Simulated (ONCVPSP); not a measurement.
# Pseudopotential generation for hafnium: ONCV, PBEsol, scalar-relativistic.

The input file (ONCVPSP 4.0.1):

```
# ATOM AND REFERENCE CONFIGURATION
# atsym  z   nc   nv     iexc    psfile
  Hf 72.00    9    5  -116133      upf
#
#   n    l    f
    1    0    2.00
    2    0    2.00
    2    1    6.00
    3    0    2.00
    3    1    6.00
    3    2   10.00
    4    0    2.00
    4    1    6.00
    4    2   10.00
    4    3   14.00
    5    0    2.00
    5    1    6.00
    5    2    2.50
    6    0    1.50
#
# PSEUDOPOTENTIAL AND OPTIMIZATION
# lmax
    3
#
#   l,   rc,      ep,       ncon, nbas, qcut
    0    1.50    0.00    3    6    8.50
    1    1.60    0.00    4    7   11.00
    2    3.10    0.00    4    8    5.50
    3    0.65    0.00    4    8   25.70
#
# LOCAL POTENTIAL
# lloc, lpopt,  rc(5),   dvloc0
    4    5    0.50    3.00
#
# VANDERBILT-KLEINMAN-BYLANDER PROJECTORs
# l, nproj, debl
    0    2    3.10
    1    2    1.10
    2    2    2.20
    3    1    3.60
#
# MODEL CORE CHARGE
# icmod, fcfact, rcfact
    3    4.75    1.55
#
# LOG DERIVATIVE ANALYSIS
# epsh1, epsh2, depsh
   -4.00    5.00    0.02
#
# OUTPUT GRID
# rlmax, drl
    6.00    0.01
#
# TEST CONFIGURATIONS
# ncnf
    4
# nvcnf
#   n    l    f
    5
    4    3   14.00
    5    0    2.00
    5    1    6.00
    5    2    2.00
    6    0    2.00
#
    5
    4    3   14.00
    5    0    2.00
    5    1    6.00
    5    2    2.00
    6    0    1.00
#
    5
    4    3   14.00
    5    0    2.00
    5    1    6.00
    5    2    2.00
    6    0    0.00
#
    5
    4    3   14.00
    5    0    2.00
    5    1    6.00
    5    2    3.00
    6    0    1.00
#
```

Command:

```bash
oncvpsp.x < Hf.dat > Hf.out
```

Output (shortened: citation, most of the input echo, consistency checks and plot data are left out):

```
ONCVPSP  (Optimized Norm-Conservinng Vanderbilt PSeudopotential)
scalar-relativistic version 4.0.1

#   n    l    f        energy (Ha)
    1    0    2.00    -2.3983712E+03
    2    0    2.00    -4.1015362E+02
    2    1    6.00    -3.6016012E+02
    3    0    2.00    -9.3425218E+01
    3    1    6.00    -7.8492908E+01
    3    2   10.00    -6.0818064E+01
    4    0    2.00    -1.8788558E+01
    4    1    6.00    -1.3889631E+01
    4    2   10.00    -7.5616509E+00
    4    3   14.00    -5.9201760E-01
    5    0    2.00    -2.4358240E+00
    5    1    6.00    -1.2821416E+00
    5    2    2.50    -8.5168170E-02
    6    0    1.50    -1.8087730E-01

Reference configufation results
  iterations    31
  all-electron total energy (Ha)   -1.50736156D+04

Begin loop to  construct optimized pseudo wave functions
and semi-local pseudopoentials for all angular momenta

Calculating optimized projector #   1

 for l=   0

    Fraction of norm inside rc  0.843377
    Optimizing pswf for qcut=   8.51 a_B^-1,  ecut=  36.21 Ha
    Residual kinetic energy error=  3.39D-06 Ha
 ERROR pspot:  first pseudo wave function has node,          program will stop
 ERROR pspot: try changing psp parameters for this l
```

The run stopped because the optimised pseudo-wave of the first projector has a node, so the radial equation cannot be inverted for a potential.

The run took about 0.22 s on one core of a shared server CPU.
